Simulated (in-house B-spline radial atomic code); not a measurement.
Radial electron density of Lr²⁺, [Rn] 5f14 7s1. Level of theory: scalar-relativistic (X2C) PBE0, spin-polarised, spherical fractional occupations, Fermi nucleus of rms radius 5.94651 fm; calculated with a radial B-spline atomic code at the basis-set limit.

One-electron X2C: radii and densities carry no picture-change correction, so inner-shell <1/r> comes out high (for 1s by about 2 % at Z = 33, 5 % at 54, 10 % at 75, 30 % at 118) and <r> low.

Columns: r (bohr), 4πr²n(r) (electrons per bohr), bar.

```
0.000194    13.41 ###
0.000245    17.53 ####
0.000309    22.61 #####
0.000389     28.8 ######
0.000491    36.47 ########
0.000619    45.72 ##########
0.000781    56.83 ############
0.000985     69.9 ###############
 0.00124    84.81 ##################
 0.00157    101.9 ######################
 0.00198    119.8 #########################
 0.00249    137.4 #############################
 0.00314    153.7 ################################
 0.00396    166.1 ###################################
   0.005    172.3 ####################################
  0.0063    170.4 ####################################
 0.00795    160.5 ##################################
    0.01    146.4 ###############################
  0.0126    134.9 ############################
  0.0159    135.6 #############################
  0.0201    154.5 #################################
  0.0254    185.5 #######################################
   0.032    208.4 ############################################
  0.0403    204.3 ###########################################
  0.0508    177.8 ######################################
  0.0641      164 ###################################
  0.0809    185.6 #######################################
   0.102    206.1 ############################################
   0.129    177.6 #####################################
   0.162    137.3 #############################
   0.205    143.7 ##############################
   0.258    153.9 #################################
   0.325    111.2 #######################
    0.41    64.81 ##############
   0.517    57.18 ############
   0.652    54.22 ###########
   0.823    39.17 ########
    1.04     25.2 #####
    1.31    15.58 ###
    1.65    8.045 ##
    2.08    3.238 #
    2.62    1.185 
    3.31   0.4758 
    4.17   0.1725 
    5.26  0.03891 
    6.64 0.004226 
    8.37 0.0001846 
    10.6 2.32e-06
```

On this grid the curve has 4 maxima, near 0.005, 0.032, 0.102, 0.258 bohr.

The 5f down radial function P(r) = rR(r), positive near the nucleus:

```
r (bohr)         P
  0.0159  0.001566
  0.0254  0.007509
  0.0403    0.0316
  0.0641    0.1128
   0.102    0.3089
   0.162    0.5563
   0.258     0.454
    0.41   -0.3138
   0.652    -1.044
    1.04   -0.9346
    1.65   -0.4513
    2.62   -0.1269
    4.17  -0.01666
```

Run time: the run behind this took 0.81 s of wall time on one thread (processor not recorded).
